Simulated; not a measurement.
Program: an electronic-structure code. Geometries: PBE0-D4/def2-TZVP. ΔE: electronic, gas phase. CBS: MP2 limit from def2 TZ/QZ plus the TZ coupled-cluster correction, frozen cores. This one scheme is used for every species. DFT in def2-TZVPP. Each species was taken in one conformer, which may not be the lowest. Close contacts that the SMILES don't draw, and that count in the energies: S···B 2.08 Å in `CB(C)SS`.

Reaction (ligand exchange at a B–S bond): `CB(C)SS` + NH₃ → `CB(C)N` + `SS`

`CB(C)SS`:

```xyz
12

C    -1.506   -0.527   -0.031
B     0.038   -0.253    0.153
C     0.592    1.204    0.415
S     1.127   -1.716    0.723
S     1.143   -1.278   -1.283
H    -1.962    0.173   -0.738
H    -2.006   -0.370    0.932
H    -1.744   -1.544   -0.350
H     0.225    1.922   -0.325
H     1.682    1.270    0.453
H     0.220    1.545    1.388
H     2.191   -0.426   -1.338
```

NH₃:

Cartesian coordinates in Å:
```
N -0.012 -0.272 -0.073
H -0.840 0.018 0.433
H 0.783 -0.078 0.523
H 0.068 0.332 -0.882
```

`CB(C)N`:

```xyz
12

C    -1.479   -0.082    0.190
B     0.052    0.015   -0.182
C     1.159   -0.009    0.941
N     0.431    0.122   -1.524
H    -2.152   -0.056   -0.672
H    -1.683   -1.004    0.745
H    -1.765    0.736    0.860
H     1.085   -0.925    1.537
H     2.183    0.060    0.563
H     1.009    0.815    1.647
H    -0.230    0.143   -2.282
H     1.389    0.186   -1.821
```

`SS`:

```xyz
4

S     0.301   -0.614   -0.893
S    -0.222   -0.305    1.060
H    -0.637    0.155   -1.478
H     0.558    0.764    1.312
```

CCSD(T)/CBS gives -71.1 kJ/mol.

Task: Another level gave -83.0 kJ/mol. Which?
A. RPA@PBE/def2-TZVPP
B. PBE-D4/def2-TZVPP
C. BHLYP-D4/def2-TZVPP
D. CCSD/def2-TZVPP

Result: D. CCSD/def2-TZVPP -83.0, PBE-D4 -62.4, BHLYP-D4 -93.6, RPA@PBE/def2-TZVPP -71.8 kJ/mol.

Task: What do rigid-rotor, harmonic-oscillator terms from PBE0-D4/def2-TZVP frequencies (298.15 K, 1 bar) make of the CCSD(T)/CBS value? (Best estimate.)

Result: Computed: ΔZPE = -1.9 kJ/mol, ΔH = -74.8 kJ/mol, ΔS = 22 J/(mol·K), ΔG = -81.4 kJ/mol.

Largest T1 diagnostic among the species: 0.012.

In def2-TZVPP, CCSD(T) changes the Hartree–Fock value by +53.7 kJ/mol (the triples alone add +10.8 kJ/mol) and MP2 changes it by +68.9 kJ/mol. From BLYP to BHLYP (50 % exact exchange), in def2-TZVPP and without D4, ΔE moves by −7.5 kJ/mol. At CCSD(T), def2-SVP lies −13.4 kJ/mol from the extrapolated value and def2-TZVPP −1.0 kJ/mol.

CCSD(T)/CBS has its own doubt, a few kJ/mol and more with outer-core shells, so smaller differences from it don't rank the levels.

Wall-clock times of runs on species here (4 to 12 atoms): PBE0-D4/def2-TZVPP single point (4 runs), 0.46 to 6 s each; BHLYP-D4/def2-TZVPP single point (4 runs), 0.7 to 6 s each; PBE-D4/def2-TZVPP single point (4 runs), 0.65 to 4.9 s each; PBE0-D4/def2-TZVP relaxation (4 runs), 2.4 to 49 s each; CCSD(T)/def2-TZVPP single point (4 runs), 1.6 s to 3.4 min each; PBE0-D4/def2-TZVP vibrational analysis (4 runs), 7.5 s to 4.8 min each. They ran on 2 to 4 threads of various AMD EPYC, Arm Neoverse and Intel Xeon processors (where recorded). Some hosts were shared, and the program was a development build.
